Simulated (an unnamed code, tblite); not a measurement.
Cost and result up the ladder for [Ga(NMe2)H3]- (C2H9GaN⁻) (13 atoms). Total charge -1; singlet. Geometry: PBE-D4/def2-SVPD.

Cartesian coordinates in Å:
```
Ga 0.051 -1.748 0.327
N 0.083 0.226 0.379
C -1.169 0.888 0.149
C 1.145 0.862 -0.347
H -1.139 1.965 0.471
H -1.985 0.393 0.716
H -1.490 0.906 -0.938
H 2.111 0.348 -0.160
H 0.994 0.878 -1.470
H 1.272 1.938 -0.045
H -1.131 -2.204 1.337
H 1.528 -2.233 0.787
H -0.270 -2.221 -1.206
```

The unnamed code on 2 threads of Arm Neoverse V2 on a shared host; xTB runs through tblite. Times are rough, summed over both states, and most runs start from the orbitals of an earlier one. PBE0-D4/def2-TZVPD serves as the yardstick here, not as an exact answer. The other state is a doublet.

The xTB rows come from tblite.

Raw xTB energies of ions are shifted by several eV.

| level | functions | wall time | vertical IE (eV) | difference from PBE0-D4/def2-TZVPD (eV) | remarks |
| --- | --- | --- | --- | --- | --- |
| GFN1-xTB | 39 | – | 7.88 | 5.11 | – |
| PBE-D4/def2-TZVPD | 246 | 14 s | 2.71 | -0.06 | HOMO above zero (-1 singlet) |
| PBE0-D4/def2-TZVPD | 246 | 21 s | 2.78 | 0.00 | – |
| r2SCAN-D4/def2-TZVPD (with forces) | 246 | 29 s | 2.64 | -0.14 | – |
